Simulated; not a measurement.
# Ligand exchange: C2H4 + SnH3(SH) → C2H4S + SnH4

Gas-phase species: C2H4 (ethylene) `C=C`, singlet; SnH3(SH), singlet; C2H4S `C=CS`, singlet; SnH4 `[SnH4]`, singlet. The partners trade H for SH: C–H and Sn–SH bonds give way to C–SH and Sn–H.

Shapes, held fixed at every level: PBE0-D4/def2-TZVP. Flexible molecules stand in one conformer, not always the lowest. Programs: an electronic-structure code. Electronic energies: no zero-point or thermal term.

```json
{"level": "PBE-D4/def2-TZVPP", "kind": "GGA", "ΔE (kJ/mol)": "+87.5", "less CCSD(T)/def2-TZVPP": "-8.9", "core time (sum over the molecules)": "9.1 s"}
{"level": "B3LYP-D4/def2-TZVPP", "kind": "global hybrid", "ΔE (kJ/mol)": "+95.0", "less CCSD(T)/def2-TZVPP": "-1.4", "core time (sum over the molecules)": "11 s"}
{"level": "PBE0-D4/def2-TZVPP", "kind": "global hybrid", "ΔE (kJ/mol)": "+92.7", "less CCSD(T)/def2-TZVPP": "-3.7", "core time (sum over the molecules)": "7.9 s"}
{"level": "wB97M-V/def2-TZVPP", "kind": "range-separated hybrid", "ΔE (kJ/mol)": "+96.1", "less CCSD(T)/def2-TZVPP": "-0.3", "core time (sum over the molecules)": "28 s"}
{"level": "B2PLYP/def2-TZVPP", "kind": "double hybrid", "ΔE (kJ/mol)": "+97.3", "less CCSD(T)/def2-TZVPP": "+0.9", "core time (sum over the molecules)": "15 s"}
{"level": "CCSD/def2-TZVPP", "kind": "coupled cluster or CI", "ΔE (kJ/mol)": "+98.4", "less CCSD(T)/def2-TZVPP": "+2.0", "core time (sum over the molecules)": "–"}
{"level": "CCSD(T)/def2-TZVPP", "kind": "coupled cluster or CI", "ΔE (kJ/mol)": "+96.4", "less CCSD(T)/def2-TZVPP": "0.0", "core time (sum over the molecules)": "–"}
```

The highest level, CCSD(T)/def2-TZVPP, gives ΔE = +96.4 kJ/mol; the levels span +87.5 to +98.4. The column of differences is taken from that level and isn't an error. No measured value is set beside it here. For atoms past krypton def2 sets carry core potentials with scalar relativity. Outer-core shells of Sn are correlated, in sets that cover them unevenly. Core time is wall time times threads, on shared x86 and Arm servers, and rough.

Timing: 27 timed runs behind this (inputs of 5 to 7 atoms) took 0.5 to 25 s of wall time each (median 1.7 s), on 2 threads of AMD EPYC 7R13 (where recorded). Of these: PBE0-D4/def2-TZVPP single point (4 runs, 5 to 7 atoms), 0.5 to 1.4 s each; B3LYP-D4/def2-TZVPP single point (4 runs, 5 to 7 atoms), 0.8 to 1.7 s each; wB97M-V/def2-TZVPP single point (4 runs, 5 to 7 atoms), 2 to 4.2 s each; PBE0-D4/def2-TZVP vibrational analysis (3 runs, 5 to 6 atoms), 12 to 25 s each. Each time covers all that its run computed. Some hosts were shared, so the times are rough. The program was a development build.
